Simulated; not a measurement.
Reactions of `CC[N](C)[Al]([Cl])[Cl]`.

Program: an electronic-structure code. Geometries: PBE0-D4/def2-TZVP. ΔE: electronic, gas phase. CBS: MP2 limit from def2 TZ/QZ plus the TZ coupled-cluster correction, frozen cores. This one scheme is used for every species. DFT in def2-TZVPP. For Se outer-core shells are correlated without core-valence functions, which leaves a few kJ/mol of doubt a bond. Scalar relativity is left out up to krypton. Each species was taken in one conformer, which may not be the lowest.

| reaction | CCSD(T)/CBS(def2) (eV) |
| --- | --- |
| `CC[N](C)[Al]([Cl])[Cl]` + CH₃NH₂ → `CCNC` + `C[NH][Al]([Cl])[Cl]` | -0.03 |
| `CC[N](C)[Al]([Cl])[Cl]` + HCl → `CCCl` + `C[NH][Al]([Cl])[Cl]` | ? |
| `CC[N](C)[Al]([Cl])[Cl]` + NH₃ → `[NH2][Al]([Cl])[Cl]` + `CCNC` | -0.02 |
| `CC[N](C)[Al]([Cl])[Cl]` + `C[SeH]` → `C[Se][Al]([Cl])[Cl]` + `CCNC` | -0.27 |

(1) Fill in the missing values. (Estimate.)

Largest T1 diagnostic: 0.010, for `CC[N](C)[Al]([Cl])[Cl]`.

## Answers

(1) The calculation gave: `CC[N](C)[Al]([Cl])[Cl]` + HCl → `CCCl` + `C[NH][Al]([Cl])[Cl]`: -0.06 eV.

Wall times of runs on species here: PBE0-D4/def2-TZVP vibrational analysis (9 runs), 1.5 s to 2.9 min each. They ran on 2 to 4 threads of various AMD EPYC and Arm Neoverse processors (where recorded). Some shared hosts; development build.
